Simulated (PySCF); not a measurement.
C3H9NSi, SMILES NC/C=C/[SiH3]. Heavy atoms are numbered as in [NH2:1][CH2:2]/[CH:3]=[CH:4]/[SiH3:5]. Hydrogens are named by the atom that carries them.

Geometry optimised at B3LYP-D3(BJ)/def2-SVP. The structure was generated by enumeration; whether it is a known compound was not checked. The values are those of a single conformer.

The numbers are results of PBE/def2-TZVP (PySCF), not measurements.

Atomic charges (e), one atom of each kind:

| atom | IAO | Löwdin | meta-Löwdin | Mulliken |
|---|---|---|---|---|
| N1 (NH2) | -0.57 | -0.15 | -0.49 | ? |
| C2 (CH2) | -0.16 | -0.34 | -0.12 | -0.06 |
| C3 (CH) | -0.13 | -0.20 | -0.10 | ? |
| C4 (CH) | -0.44 | -0.31 | -0.36 | ? |
| Si5 (SiH3) | 0.56 | 0.24 | 0.42 | 0.15 |
| H on N1 | 0.25 | 0.15 | 0.22 | ? |
| H on C2 | 0.15 | 0.14 | 0.12 | 0.11 |
| H on C3 | 0.13 | 0.14 | 0.10 | 0.09 |
| H on C4 | 0.15 | 0.14 | 0.12 | 0.10 |
| H on Si5 | -0.11 | -0.03 | -0.08 | ? |

Task: What belongs in the gaps? (The exact figures need the calculation; the answer reports its results.)

Result: 
- N1 (NH2), Mulliken: -0.45
- C3 (CH), Mulliken: -0.17
- C4 (CH), Mulliken: -0.20
- H on N1, Mulliken: 0.21
- H on Si5, Mulliken: -0.03

Task: Give the Mayer and Wiberg (Löwdin basis) orders of the bonds. (The exact figures need the calculation; the answer reports its results.)

Result: 
```tsv
bond	Mayer	Wiberg
N1–C2	1.04	1.46
C2–C3	0.99	1.25
C3–C4	1.86	2.05
C4–Si5	1.01	1.19
```
